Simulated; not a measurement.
All-electron atom: neutral livermorium in [Rn] 5f14 6d10 7s2 7p4 (a chosen configuration; the ground configuration is not known). Method: scalar-relativistic Kohn-Sham, LDA (Slater exchange, VWN5 correlation), spin-polarised, spherical densities, finite nucleus; open shells are filled with parallel spins first (spin-orbit coupling, left out, can overturn this in heavy ions); Fermi nuclear charge, rms radius 6.12 fm (estimated from 0.836 A^(1/3) + 0.57 fm); hard spherical wall at 2.5 bohr; computed with a radial shooting solver on a logarithmic mesh with Libxc functionals. Some entries of the table are withheld. Estimate them.

orbital,occ.,eigenvalue (eV),<r^2> (bohr^2),<r> (bohr)
1s up,1,-211791.8,0.0001235,0.009139
1s down,1,-211791.6,0.0001235,0.009139
2s up,1,-43881.61,0.001786,0.03844
2s down,1,-43881.54,0.001786,0.03844
2p up,3,-32061.06,0.001944,0.03967
2p down,3,-32060.97,0.001944,0.03967
3s up,1,-11838.23,0.01173,0.1009
3s down,1,-11838.15,0.01173,0.1009
3p up,3,-8701.721,0.01457,0.1119
3p down,3,-8701.643,0.01457,0.1119
3d up,5,-6938.224,0.01255,0.1037
3d down,5,-6938.150,0.01255,0.1037
4s up,1,-3417.701,0.05232,0.2152
4s down,1,-3417.601,0.05232,0.2152
4p up,3,-2404.686,0.06810,0.2449
4p down,3,-2404.581,0.06809,0.2449
4d up,5,-1735.502,0.07363,0.2532
4d down,5,-1735.393,0.07362,0.2532
4f up,7,-1132.786,0.06591,0.2394
4f down,7,-1132.682,0.06591,0.2394
5s up,1,-893.5278,0.1989,0.4217
5s down,1,-893.3490,0.1989,0.4217
5p up,3,-552.4642,0.2731,0.4933
5p down,3,-552.2802,0.2730,0.4933
5d up,5,-305.4714,0.3481,0.5546
5d down,5,-305.2522,0.3480,0.5545
6s up,1,-150.4777,0.8036,0.8495
6s down,1,-150.0584,0.8034,0.8494
5f up,7,-82.6468,0.4844,0.6468
5f down,7,-82.3670,0.4839,0.6465
6p up,3,-56.7608,1.270,1.068
6p down,3,-56.2903,1.266,1.067
6d up,5,9.8227,1.909,1.320
6d down,5,10.5290,1.898,1.316
7s up,1,20.7925,2.580,1.544
7s down,1,21.9504,2.571,1.541
7p up,3,60.5138,2.785,1.589
7p down,1,61.8576,2.782,1.588
6f up,0,66.7474,2.558,1.540
6f down,0,67.8290,2.546,1.536
7d up,0,(1),2.677,1.531
7d down,0,(2),2.685,1.534

Answer. 
(1) 7d up eigenvalue (eV): 110.8375
(2) 7d down eigenvalue (eV): 112.0316

Time and hardware: the calculation behind this needed 0.35 s of wall time on one thread (processor not recorded).
